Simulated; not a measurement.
All-electron atom: Sb2+ in [Kr] 4d10 5s2 5p1.

All-electron calculation, non-relativistic Kohn-Sham, PBE, spin-unpolarised, spherical densities, point nucleus; relativity is left out, which matters for an element this heavy. Program: a radial shooting solver on a logarithmic mesh with Libxc functionals.

Energy parts (eV):
| part | energy |
|---|---|
| total | -171826.294 |
| kinetic | 171761.625 |
| electron-nucleus | -407436.052 |
| Hartree | 68342.651 |
| exchange-correlation | -4494.517 |

Orbitals (lengths in bohr, moments of r in powers of bohr; r(max) is where P^2 peaks):
orbital,occ.,eigenvalue (eV),<r^2>,<1/r>,r(max),<r>
1s,2,-29189.31,0.001189,50.47,0.01975,0.02982
2s,2,-4353.479,0.01944,11.55,0.1093,0.1287
2p,6,-4080.133,0.01463,11.56,0.08549,0.1097
3s,2,-865.7664,0.1350,4.182,0.3127,0.3440
3p,6,-752.3001,0.1298,4.105,0.2992,0.3347
3d,10,-541.7349,0.1105,3.967,0.2449,0.3056
4s,2,-156.1109,0.7615,1.677,0.7497,0.8208
4p,6,-117.7092,0.8531,1.570,0.7741,0.8648
4d,10,-53.4615,1.216,1.306,0.8426,1.017
5s,2,-28.1821,5.266,0.5942,1.916,2.164
5p,1,-20.0319,7.177,0.5051,2.195,2.521

The highest occupied level is 5p at -20.032 eV. Virial ratio -V/T = 2.00038. The density falls to 0.001 e/bohr^3 at r = 3.93 bohr.

The calculation behind this took 0.1 s of wall time on one thread (processor not recorded).
